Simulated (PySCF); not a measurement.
C2F6S.
Geometry (PBE0-D3(BJ)/def2-SVP, Å), atoms numbered from 1 in this order:
```xyz
9
C2F6S angstrom
F      1.5033    0.4723   -1.2989
C      1.3004   -0.4907   -0.4134
F      2.4293   -0.7241    0.2389
F      0.9596   -1.5853   -1.0736
S      0.0708   -0.0241    0.8539
C     -1.2957    0.4873   -0.2436
F     -1.0253    1.6006   -0.9039
F     -1.6064   -0.4455   -1.1303
F     -2.3407    0.7022    0.5417
```

Level: PBE0/def2-SVPD in PySCF, non-relativistic, on one gas-phase PBE0-D3(BJ)/def2-SVP geometry that isn't relaxed in the solvent. The solvent is an IEF-PCM continuum (van der Waals radii × 1.2), and excitations are vertical TDDFT with non-equilibrium linear response and a frozen core. Specific hydrogen bonds and non-electrostatic terms are outside this model.

Gas-phase singlets (H = HOMO, L = LUMO):

```json
{"state": "S1", "E (eV)": "5.811", "λ (nm)": "213", "f": "0.000", "leading configurations": "H→L 99%"}
{"state": "S2", "E (eV)": "7.809", "λ (nm)": "159", "f": "0.002", "leading configurations": "H→L+1 92%"}
{"state": "S3", "E (eV)": "8.290", "λ (nm)": "150", "f": "0.080", "leading configurations": "H→L+2 80%, H→L+4 11%"}
{"state": "S4", "E (eV)": "8.588", "λ (nm)": "144", "f": "0.040", "leading configurations": "H-1→L 77%, H→L+7 18%"}
{"state": "S5", "E (eV)": "8.970", "λ (nm)": "138", "f": "0.011", "leading configurations": "H→L+4 67%, H→L+6 17%, H→L+2 14%"}
```

Question: How does the list change in acetonitrile (ε = 35.69)?

Answer: 
```
state  E (eV)  λ (nm)      f           leading configurations  change by rank (eV)
   S1   5.840     212  0.000                          H→L 99%               +0.029
   S2   7.804     159  0.002                        H→L+1 88%               -0.005
   S3   8.199     151  0.103  H→L+2 79%, H→L+4 10%, H→L+1 10%               -0.091
   S4   8.600     144  0.048             H-1→L 78%, H→L+7 18%               +0.012
   S5   8.918     139  0.005  H→L+4 66%, H→L+6 20%, H→L+2 12%               -0.052
```

Question: What are the lowest 5 singlets in water (ε = 78.36)?

Answer: 
```
state  E (eV)  λ (nm)      f           leading configurations  change by rank (eV)
   S1   5.842     212  0.000                          H→L 99%               +0.031
   S2   7.804     159  0.002              H→L+1 88%, H→L+2 8%               -0.005
   S3   8.198     151  0.103  H→L+2 79%, H→L+4 10%, H→L+1 10%               -0.092
   S4   8.601     144  0.048             H-1→L 77%, H→L+7 18%               +0.013
   S5   8.917     139  0.005  H→L+4 66%, H→L+6 20%, H→L+2 12%               -0.053
```

Question: The ground-state energy changes by -0.047 eV from gas to water. By how much does the total energy of gas-phase S1 change?

Answer: E(S1) = E(S0) + excitation energy, so it changes by -0.047 + 0.031 = -0.016 eV: it is lowered less than the ground state, which is what a blue shift means. This is the vertical state, with the slow part of the continuum still set for S0.

Question: How do the frontier levels move from gas to water?

Answer: 
| orbital | gas (eV) | solvent (eV) | change (eV) | Löwdin shares, gas | Löwdin shares, solvent |
| --- | --- | --- | --- | --- | --- |
| LUMO+2 | 0.82 | 0.90 | +0.08 | S5 38 %, C2 13 %, C6 13 %, F8 8 % | S5 37 %, C2 13 %, C6 13 %, F8 8 % |
| LUMO+1 | 0.40 | 0.58 | +0.18 | S5 48 %, C6 13 %, C2 13 %, F3 8 % | S5 46 %, C6 13 %, C2 13 %, F3 8 % |
| LUMO | -1.00 | -0.77 | +0.23 | S5 55 %, C2 13 %, C6 13 % | S5 55 %, C2 13 %, C6 13 % |
| HOMO | -8.76 | -8.58 | +0.18 | S5 74 %, C6 6 %, C2 6 % | S5 74 %, C6 6 %, C2 6 % |
| HOMO-1 | -10.94 | -10.76 | +0.18 | S5 54 %, F8 8 %, F1 8 %, C6 7 % | S5 55 %, F8 8 %, F1 8 %, C6 7 % |
| HOMO-2 | -11.63 | -11.47 | +0.16 | S5 24 %, F3 16 %, F9 16 %, C2 8 % | S5 24 %, F3 16 %, F9 16 %, C2 9 % |
| HOMO-3 | -12.67 | -12.56 | +0.11 | F7 19 %, F4 19 %, F8 16 %, F1 16 % | F7 19 %, F4 18 %, F8 16 %, F9 16 % |

The HOMO–LUMO gap goes from 7.76 to 7.81 eV.

Cost: 3 timed runs behind this (TDDFT PBE0/def2-SVPD; inputs of 9 atoms) took 58 to 64 s of wall time each, on one thread of Arm Neoverse V1 (where recorded). Some hosts were shared with other jobs, which can slow a run.
